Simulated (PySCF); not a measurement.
Species: C4H6FN2O (doublet state).
Structure used (GFN2-xTB), in Å, numbered top down from 1:
```xyz
14
C4H6FN2O angstrom
F      2.4947   -1.3680   -0.4473
C      2.1772   -0.0360   -0.3049
O      0.9090    0.2196   -0.7404
C     -0.1509   -0.3608    0.0363
C     -1.4366   -0.3844   -0.7238
C     -2.3026    0.4350   -0.0544
N     -1.7631    0.9724    1.0453
N     -0.5366    0.4569    1.1660
H      2.8639    0.5300   -0.9435
H      2.3422    0.1925    0.7614
H      0.1794   -1.3575    0.3763
H     -1.5799   -0.9260   -1.6335
H     -3.3147    0.6783   -0.3126
H      0.1175    0.9476    1.7531
```

The hyperfine couplings belong to this conformer and change with its torsions.

Identity: `FCO[C@@H]1[CH]C=NN1` [radical].

Theory: PySCF 2.14.0, UKS B3LYP, pcH-1 on C F H N O, non-relativistic, mean-field spin-orbit, GIAO. Isolated species at its GFN2-xTB geometry (one conformer only). A GFN2-xTB geometry isn't a minimum of the functional, and hyperfine couplings can be far from their values at a DFT geometry. Stability of the SCF solution: not tested.

Largest spin populations (Mulliken): C5 (+0.51), N7 (+0.46), C6 (-0.19) and N8 (+0.18). Three atoms exceed +0.15. The positive populations add up to 1.24 and the negative ones to -0.24, together 2S = 1. The angles at C5 add up to 360.0°, so it is planar.

Q: Test a(H) = Q·ρ(C) for the protons on planar carbons with a spin population beyond ±0.08.

A: 
```json
{"H": "H12", "C": "C5", "ρ(C)": "+0.512", "a(H) (G)": "-11.98", "a/ρ (G)": "-23.4"}
{"H": "H13", "C": "C6", "ρ(C)": "-0.189", "a(H) (G)": "+2.40", "a/ρ (G)": "-12.7"}
```

A least-squares line through the origin gives Q = -22.1 G with Mulliken populations. In every row coupling and population have opposite signs. Where ρ is negative the coupling is positive.

Couplings in gauss use g_iso = 2.0032.

Run time: the PySCF run behind this (14 atoms in its input) took 57 s (wall time) on one thread of Arm Neoverse V1, with a peak memory of 0.97 GiB. The host was shared, so the time is rough.
